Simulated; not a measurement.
Reactions of `BC([SiH3])=S`.

Gas-phase electronic energies from the program, PBE0-D4/def2-TZVP geometries. CCSD(T)/CBS adds triple-zeta CCSD(T) − MP2 to the extrapolated MP2 energy (def2 sets, frozen cores). This one scheme is used for every species. Functionals use def2-TZVPP. B3LYP here is the variant with VWN-RPA as its local correlation; programs differ in this. def2 core potentials past Kr. For Br, Te outer-core shells are correlated without core-valence functions, which leaves a few kJ/mol of doubt a bond. Scalar relativity is left out up to krypton. Each species was taken in one conformer, which may not be the lowest. Close contacts that the SMILES don't draw, and that count in the energies: S···B 2.10 Å in `BC([SiH3])=S`; S···B 2.17 Å in `BC=S`; Br···B 2.28 Å in `BC(C)Br`.

| reaction | CCSD(T)/CBS(def2) (kcal/mol) |
| --- | --- |
| `BC([SiH3])=S` + `CC(=N)[SiH3]` → `C/C([SiH3])=N\[SiH3]` + `BC=S` | ? |
| `BC([SiH3])=S` + `[SiH3][SiH2]N[SiH2]Cl` → `BN([SiH2][SiH3])[SiH2]Cl` + `[SiH3]C=S` | -18.6 |
| `BC([SiH3])=S` + CH₃OH → `COC([SiH3])=S` + BH₃ | 16.7 |
| `BC([SiH3])=S` + `CCBr` → `BC(C)Br` + `[SiH3]C=S` | 4.8 |
| `BC([SiH3])=S` + H₂ → `BC=S` + SiH₄ | -1.4 |
| `BC([SiH3])=S` + `[CH3][AlH][TeH]` → `[CH3][AlH][Te][SiH3]` + `BC=S` | -12.2 |
| `BC([SiH3])=S` → `BC=S` + `[SiH2]` | 59.8 |
| `BC([SiH3])=S` + `C=C[SiH](C)O` → `C=C[SiH](C)O[SiH3]` + `BC=S` | ? |

Question: Fill in the missing values. (An estimate is asked.)

Answer: the program gave: `BC([SiH3])=S` + `CC(=N)[SiH3]` → `C/C([SiH3])=N\[SiH3]` + `BC=S`: -2.4 kcal/mol; `BC([SiH3])=S` + `C=C[SiH](C)O` → `C=C[SiH](C)O[SiH3]` + `BC=S`: -22.5 kcal/mol.

Largest T1 diagnostic: 0.021, for `BC=S`.

Wall times of runs on species here (2 to 16 atoms): PBE0-D4/def2-TZVPP single point (19 runs), 0.05 to 8 s each on 2 to 4 threads, plus one NVIDIA H100 GPU for 2 of the runs; PBE0-D4/def2-TZVP vibrational analysis (15 runs), 0.15 s to 7.6 min each on 2 to 4 threads, plus one NVIDIA H100 GPU for one of the runs. They ran on various AMD EPYC, Arm Neoverse and Intel Xeon processors (where recorded). Some hosts and some GPUs were shared, and the program was a development build.
